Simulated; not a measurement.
`[AlH2][NH]C#C[SiH3]` + `C#CF` → `FC#[C][AlH2]` + `NC#C[SiH3]`  (formal exchange of groups at the Al–N bond)

Gas-phase electronic energies from the program, PBE0-D4/def2-TZVP geometries. CCSD(T)/CBS is the MP2 limit (def2-TZVPP, def2-QZVPP) plus CCSD(T) − MP2 in def2-TZVPP, frozen cores. This one scheme is used for every species. DFT in def2-TZVPP. B3LYP here is the variant with VWN-RPA as its local correlation; programs differ in this. HSE06 is defined as in plane-wave codes. One conformer a species, not always the lowest.

`[AlH2][NH]C#C[SiH3]`:

Cartesian coordinates in Å:
```
Al -2.262 1.273 -1.325
N -0.594 1.480 -0.672
C 0.146 0.537 -0.090
C 0.787 -0.351 0.435
Si 1.752 -1.658 1.216
H -2.874 2.583 -1.957
H -2.928 -0.147 -1.208
H -0.130 2.378 -0.727
H 2.000 -2.775 0.267
H 3.062 -1.113 1.660
H 1.040 -2.206 2.401
```

`C#CF`:

```xyz
4

C    -0.160   -0.003    0.628
C     0.134    0.003   -0.528
F     0.447    0.010   -1.758
H    -0.421   -0.010    1.658
```

`FC#[C][AlH2]`:

Cartesian coordinates in Å:
```
F 2.814 -0.845 -0.869
C 1.650 -0.497 -0.509
C 0.538 -0.166 -0.167
Al -1.201 0.361 0.371
H -1.444 0.761 1.880
H -2.357 0.385 -0.706
```

`NC#C[SiH3]`:

```xyz
9

N    -0.027   -0.637    2.353
C    -0.010   -0.292    1.064
C     0.040   -0.016   -0.116
Si    0.112    0.400   -1.871
H     0.379    0.024    2.997
H    -0.880   -1.055    2.691
H     0.623    1.786   -2.035
H    -1.247    0.314   -2.466
H     1.009   -0.523   -2.616
```

Q: Is it downhill or uphill in electronic energy at CCSD(T)/CBS, and by how much? (Estimate.)

A: the program gave: Uphill: ΔE = +36.0 kJ/mol.

Q: What do these levels give: HSE06-D4, BHLYP-D4, B3LYP, BHLYP, HF/CBS(def2), MP2/CBS(def2)? (Best estimate.)

A: Computed: HSE06-D4 31.2, BHLYP-D4 37.2, B3LYP 33.2, BHLYP 34.3, HF/CBS(def2) 32.9, MP2/CBS(def2) 37.0 kJ/mol.

Largest T1 diagnostic among the species: 0.014.

The D4 term adds +3.6 kJ/mol with B3LYP and +2.1 kJ/mol with PBE0; it sums over pairs of atoms, weighted by their polarisabilities, and B3LYP, whose exchange is more repulsive, gets the larger term. In def2-TZVPP, CCSD(T) changes the Hartree–Fock value by +3.9 kJ/mol (the triples alone add −0.4 kJ/mol) and MP2 changes it by +4.8 kJ/mol.

Wall times of runs on species here (4 to 11 atoms): PBE0-D4/def2-TZVPP single point (4 runs), 1.8 to 6.5 s each; BHLYP-D4/def2-TZVPP single point (4 runs), 2 to 4.2 s each; PBE0-D4/def2-TZVP relaxation (4 runs), 7 to 73 s each; MP2/def2-QZVPP single point (3 runs), 8 to 25 s each; CCSD(T)/def2-TZVPP single point (4 runs), 9.1 s to 2.1 min each; PBE0-D4/def2-TZVP vibrational analysis (4 runs), 20 s to 2.5 min each. They ran on 2 to 4 threads of AMD EPYC 7R13 or Arm Neoverse V1. The hosts were shared, so the times are rough. The program was a development build.
